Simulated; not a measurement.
`C[B](C)[GeH3]` + `NBF` → `CNBF` + `C[BH][GeH3]`  (substitution at a C–B bond)

Gas-phase electronic energies from the program, PBE0-D4/def2-TZVP geometries. CBS: MP2 limit from def2 TZ/QZ plus the TZ coupled-cluster correction, frozen cores. This one scheme is used for every species. DFT in def2-TZVPP. B3LYP here is the variant with VWN-RPA as its local correlation; programs differ in this. For Ge outer-core shells are correlated without core-valence functions, which leaves a few kJ/mol of doubt a bond. Scalar relativity is left out up to krypton. One conformer a species, not always the lowest.

Task: Is it downhill or uphill in electronic energy at CCSD(T)/CBS, and by how much? (An estimate is asked.)

Result: The calculation gave: Uphill: ΔE = +20.6 kcal/mol.

Task: What do these levels give: B3LYP-D4, PBE, B3LYP, CAM-B3LYP, RPA@PBE/def2-TZVPP, MP2/def2-TZVPP? (Best estimate.)

Result: Computed: B3LYP-D4 20.1, PBE 20.2, B3LYP 19.2, CAM-B3LYP 19.3, RPA@PBE/def2-TZVPP 18.4, MP2/def2-TZVPP 21.3 kcal/mol.

Largest T1 diagnostic among the species: 0.012.

In def2-TZVPP, CCSD(T) changes the Hartree–Fock value by +2.6 kcal/mol (the triples alone add +0.3 kcal/mol) and MP2 changes it by +3.8 kcal/mol. At CCSD(T), def2-SVP lies −2.9 kcal/mol from the extrapolated value and def2-TZVPP −0.5 kcal/mol.

Wall times of runs on species here (6 to 13 atoms): PBE0-D4/def2-TZVPP single point (4 runs), 0.45 to 3.7 s each; CCSD(T)/def2-SVP single point (4 runs), 0.3 to 9 s each; PBE0-D4/def2-TZVP relaxation (4 runs), 3 to 51 s each; PBE0-D4/def2-TZVP vibrational analysis (4 runs), 11 s to 2.8 min each. They ran on 2 to 4 threads of AMD EPYC 7R13 (where recorded). Some hosts were shared with other jobs. The program was a development build.
